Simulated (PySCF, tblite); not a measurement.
Isomers of C5H6N2O. Computed with GFN2-xTB (tblite): harmonic, unscaled wavenumbers at the GFN2-xTB geometry, gas phase. Against measured fundamentals such values can be off by several per cent, at times by over 20. One conformer each.

Electronic energies: PBE0/pcSseg-1 single points on the GFN2-xTB geometries (PySCF, gas phase).

| SMILES | electronic energy, lowest = 0 (kJ/mol) |
| --- | --- |
| c1nnc(C2CC2)o1 | 94.1 |
| C=C(C#N)C(=O)NC | 0.0 |
| C=C(CC#N)NC=O | 19.1 |
| C/N=C/c1cnco1 | 42.3 |

Question: How do GFN2-xTB zero-point energies change the relative energies?

Answer: 
```json
{"SMILES": "C=C(C#N)C(=O)NC", "ZPE (kJ/mol)": "269.6", "of it from modes above 1550 cm⁻¹": "146.1", "electronic (kJ/mol)": "0.0", "with ZPE, lowest = 0 (kJ/mol)": "0.0", "lowest mode (cm⁻¹)": "44", "rings": "0"}
{"SMILES": "C=C(CC#N)NC=O", "ZPE (kJ/mol)": "270.2", "of it from modes above 1550 cm⁻¹": "145.2", "electronic (kJ/mol)": "19.1", "with ZPE, lowest = 0 (kJ/mol)": "19.7", "lowest mode (cm⁻¹)": "47", "rings": "0"}
{"SMILES": "C/N=C/c1cnco1", "ZPE (kJ/mol)": "274.4", "of it from modes above 1550 cm⁻¹": "118.4", "electronic (kJ/mol)": "42.3", "with ZPE, lowest = 0 (kJ/mol)": "47.2", "lowest mode (cm⁻¹)": "102", "rings": "1"}
{"SMILES": "c1nnc(C2CC2)o1", "ZPE (kJ/mol)": "280.3", "of it from modes above 1550 cm⁻¹": "121.2", "electronic (kJ/mol)": "94.1", "with ZPE, lowest = 0 (kJ/mol)": "104.9", "lowest mode (cm⁻¹)": "63", "rings": "2"}
```

The zero-point energies span 10.7 kJ/mol, from `C=C(C#N)C(=O)NC` to `c1nnc(C2CC2)o1`. The order is unchanged.

Question: And how do the electronic energies of GFN2-xTB itself compare?

Answer: `C=C(C#N)C(=O)NC` 96.8; `C=C(CC#N)NC=O` 96.7; `C/N=C/c1cnco1` 0.0; `c1nnc(C2CC2)o1` 21.1 kJ/mol, lowest = 0. Against the energies above, taken from the same isomer `C=C(C#N)C(=O)NC`, the largest difference is 169.8 kJ/mol.

Question: What do entropy and thermal enthalpy add at 298.15 K and 1 bar (rigid rotor, harmonic oscillator, one conformer each)?

Answer: 
```json
{"SMILES": "C=C(C#N)C(=O)NC", "point group": "Cs", "symmetry number": "1", "S (J/(mol K))": "385.3", "H − H(0) (kJ/mol)": "25.61", "ZPE + H − H(0) − TS (kJ/mol)": "180.3"}
{"SMILES": "C=C(CC#N)NC=O", "point group": "Cs", "symmetry number": "1", "S (J/(mol K))": "380.3", "H − H(0) (kJ/mol)": "24.42", "ZPE + H − H(0) − TS (kJ/mol)": "181.2"}
{"SMILES": "C/N=C/c1cnco1", "point group": "Cs", "symmetry number": "1", "S (J/(mol K))": "354.3", "H − H(0) (kJ/mol)": "21.68", "ZPE + H − H(0) − TS (kJ/mol)": "190.5"}
{"SMILES": "c1nnc(C2CC2)o1", "point group": "Cs", "symmetry number": "1", "S (J/(mol K))": "341.6", "H − H(0) (kJ/mol)": "19.61", "ZPE + H − H(0) − TS (kJ/mol)": "198.1"}
```

Wall-clock times with 14 atoms in the input, where recorded: PBE0/pcSseg-1 NMR shielding in PySCF (4 runs), 14 to 30 s each. They ran on one thread of AMD EPYC 9R14 or Arm Neoverse N1 (where recorded). Some hosts were shared, so the times are rough.
